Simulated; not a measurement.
Reaction (ligand exchange at the Si–C bond): `CO[SiH2]C#N` + `CCO` → `CCO[SiH2]OC` + `C#N`

Computed with an electronic-structure code on PBE0-D4/def2-TZVP structures; ΔE is electronic, products minus reactants. CCSD(T)/CBS adds triple-zeta CCSD(T) − MP2 to the extrapolated MP2 energy (def2 sets, frozen cores). This one scheme is used for every species. DFT in def2-TZVPP. B3LYP here is the variant with VWN-RPA as its local correlation; programs differ in this. Each species was taken in one conformer, which may not be the lowest.

CCSD(T)/CBS gives -0.71 eV.

Problem. Another level gave -0.72 eV. Which?
A. LC-ωPBE/def2-TZVPP
B. revPBE/def2-TZVPP
C. B3LYP-D4/def2-TZVPP
D. PBE0/def2-TZVPP

Solution. C. B3LYP-D4 -0.72, LC-ωPBE -0.66, revPBE -0.54, PBE0 -0.61 eV.

Largest T1 diagnostic among the species: 0.014.

The D4 term adds −0.05 eV with B3LYP and −0.03 eV with PBE0; it sums over pairs of atoms, weighted by their polarisabilities, and B3LYP, whose exchange is more repulsive, gets the larger term. Leaving LDA and LC-ωPBE aside and taking each functional with its dispersion term where it has one, the values, not all of them listed here, spread over 0.13 eV, from BHLYP-D4 to PBE-D4. LDA lies −0.10 eV from PBE without D4. From BLYP to BHLYP (50 % exact exchange), in def2-TZVPP and without D4, ΔE moves by −0.08 eV.

CCSD(T)/CBS has its own doubt, a few kJ/mol and more with outer-core shells, so smaller differences from it don't rank the levels.

Wall times of runs on species here (3 to 16 atoms): BHLYP-D4/def2-TZVPP single point (4 runs), 0.35 to 4.2 s each on 2 to 4 threads, plus one NVIDIA H100 GPU for one of the runs; PBE0-D4/def2-TZVP vibrational analysis (4 runs), 3.6 s to 3.2 min each on 2 to 4 threads, plus one NVIDIA H100 GPU for one of the runs. The processor was Arm Neoverse N1 (where recorded). Some hosts and some GPUs were shared with other jobs. The program was a development build.
